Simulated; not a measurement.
## Molecular dynamics of CHBNO

The input (input.yaml):

```yaml
crystal:
  periodic: [false, false, false]
  atoms:
    - { symbol: "N", position_ang: [-1.027636, 0.793159, 0.536585] }
    - { symbol: B, position_ang: [-0.096948, 0.097201, -0.014656] }
    - { symbol: C, position_ang: [0.969252, -0.889109, -0.102922] }
    - { symbol: O, position_ang: [1.86225, -1.543413, -0.666043] }
    - { symbol: H, position_ang: [-1.706919, 1.542163, 0.247046] }
magnetization:
  spin_polarized: true
  initial_magnetization: 1
basis:
  gaussian: { orbitals: STO-3G }
hamiltonian:
  xc: pbe
  dispersion: d4
md:
  timestep: 1.0
  n_steps: 150
  ensemble: nve
  temperature: 500.0
  initial_velocities: maxwell_boltzmann
  seed: 467515
```

Launched with:

```bash
$ dft run input.yaml --threads 1 --pin off --max-ram 2048MiB --backend cpu --events-out ev --progress --plain --runs-dir out
```

It starts from a relaxed structure.

Output, in part (step lines, the closing report, with atoms numbered from 0):

```
md step     0: t =     0.00 fs  T =   500.0 K  F+E_penalty+E_count = -5189.39346213 eV  E_kin = 0.193890 eV  conserved = -5189.19957213 eV  (58 SCF iters)
[... lines left out ...]
Total energy: -5189.34443655 eV, -190.7048905792 hartree
Atom 0 at    -1.028554     0.818617     0.494908 Å, force     0.985331    -0.934731    -0.557730 eV/Å
Atom 1 at    -0.059419     0.093033     0.032890 Å, force    -1.473257     1.238700     0.551271 eV/Å
Atom 2 at     0.896742    -1.019032    -0.094431 Å, force    -0.532480     0.448816     0.379425 eV/Å
Atom 3 at     1.888327    -1.473269    -0.677011 Å, force     0.626681    -0.448165    -0.361204 eV/Å
Atom 4 at    -1.646528     1.667881     0.389188 Å, force     0.393726    -0.304620    -0.011762 eV/Å
Dipole moment:    -0.138263     0.233283    -0.066292 e Å
```

The steps, from the saved trajectory:

```json
{"time (fs)": "0.0", "T (K)": "500", "potential energy less start (eV)": "0.000", "conserved less start (meV/atom)": "0.00"}
{"time (fs)": "5.0", "T (K)": "288", "potential energy less start (eV)": "0.084", "conserved less start (meV/atom)": "0.24"}
{"time (fs)": "10.0", "T (K)": "172", "potential energy less start (eV)": "0.128", "conserved less start (meV/atom)": "0.15"}
{"time (fs)": "15.0", "T (K)": "121", "potential energy less start (eV)": "0.149", "conserved less start (meV/atom)": "0.32"}
{"time (fs)": "20.0", "T (K)": "360", "potential energy less start (eV)": "0.055", "conserved less start (meV/atom)": "0.11"}
{"time (fs)": "25.0", "T (K)": "335", "potential energy less start (eV)": "0.065", "conserved less start (meV/atom)": "0.19"}
{"time (fs)": "30.0", "T (K)": "157", "potential energy less start (eV)": "0.134", "conserved less start (meV/atom)": "0.20"}
{"time (fs)": "35.0", "T (K)": "122", "potential energy less start (eV)": "0.148", "conserved less start (meV/atom)": "0.17"}
{"time (fs)": "40.0", "T (K)": "287", "potential energy less start (eV)": "0.083", "conserved less start (meV/atom)": "0.15"}
{"time (fs)": "45.0", "T (K)": "340", "potential energy less start (eV)": "0.062", "conserved less start (meV/atom)": "0.08"}
{"time (fs)": "50.0", "T (K)": "114", "potential energy less start (eV)": "0.151", "conserved less start (meV/atom)": "0.27"}
{"time (fs)": "55.0", "T (K)": "129", "potential energy less start (eV)": "0.145", "conserved less start (meV/atom)": "0.19"}
{"time (fs)": "60.0", "T (K)": "246", "potential energy less start (eV)": "0.100", "conserved less start (meV/atom)": "0.27"}
{"time (fs)": "65.0", "T (K)": "445", "potential energy less start (eV)": "0.022", "conserved less start (meV/atom)": "0.05"}
{"time (fs)": "70.0", "T (K)": "230", "potential energy less start (eV)": "0.106", "conserved less start (meV/atom)": "0.30"}
{"time (fs)": "75.0", "T (K)": "190", "potential energy less start (eV)": "0.121", "conserved less start (meV/atom)": "0.18"}
{"time (fs)": "80.0", "T (K)": "340", "potential energy less start (eV)": "0.063", "conserved less start (meV/atom)": "0.13"}
{"time (fs)": "85.0", "T (K)": "419", "potential energy less start (eV)": "0.032", "conserved less start (meV/atom)": "0.13"}
{"time (fs)": "90.0", "T (K)": "280", "potential energy less start (eV)": "0.086", "conserved less start (meV/atom)": "0.14"}
{"time (fs)": "95.0", "T (K)": "87", "potential energy less start (eV)": "0.162", "conserved less start (meV/atom)": "0.30"}
{"time (fs)": "100.0", "T (K)": "203", "potential energy less start (eV)": "0.116", "conserved less start (meV/atom)": "0.19"}
{"time (fs)": "105.0", "T (K)": "339", "potential energy less start (eV)": "0.064", "conserved less start (meV/atom)": "0.22"}
{"time (fs)": "110.0", "T (K)": "373", "potential energy less start (eV)": "0.049", "conserved less start (meV/atom)": "0.06"}
{"time (fs)": "115.0", "T (K)": "72", "potential energy less start (eV)": "0.167", "conserved less start (meV/atom)": "0.32"}
{"time (fs)": "120.0", "T (K)": "144", "potential energy less start (eV)": "0.139", "conserved less start (meV/atom)": "0.14"}
{"time (fs)": "125.0", "T (K)": "327", "potential energy less start (eV)": "0.068", "conserved less start (meV/atom)": "0.12"}
{"time (fs)": "130.0", "T (K)": "307", "potential energy less start (eV)": "0.076", "conserved less start (meV/atom)": "0.17"}
{"time (fs)": "135.0", "T (K)": "152", "potential energy less start (eV)": "0.136", "conserved less start (meV/atom)": "0.21"}
{"time (fs)": "140.0", "T (K)": "84", "potential energy less start (eV)": "0.163", "conserved less start (meV/atom)": "0.30"}
{"time (fs)": "145.0", "T (K)": "295", "potential energy less start (eV)": "0.080", "conserved less start (meV/atom)": "0.14"}
{"time (fs)": "150.0", "T (K)": "376", "potential energy less start (eV)": "0.049", "conserved less start (meV/atom)": "0.21"}
```

The run went to its last step. The conserved energy stayed within 0.34 meV per atom of its start (net change 0.21 meV per atom), so the integration is sound. The temperature averaged 0.49 of the 500 K drawn at the start: a run that starts near a minimum puts about half its kinetic energy into the potential. A run of 0.15 ps of so small a system gives no equilibrium averages. Limits of this set-up: minimal basis.

The same pairs are bonded in the first frame and the last. Pairs count as bonded within 1.25 times the sum of covalent radii (0.12 Å more for H–H).

Last frame:

```xyz
5
Properties=species:S:1:pos:R:3
N -1.029 0.819 0.495
B -0.059 0.093 0.033
C 0.897 -1.019 -0.094
O 1.888 -1.473 -0.677
H -1.647 1.668 0.389
```

Run time: 2.5 min on 1 thread of Arm Neoverse V1, with other jobs on the host, peak memory 0.086 GiB.
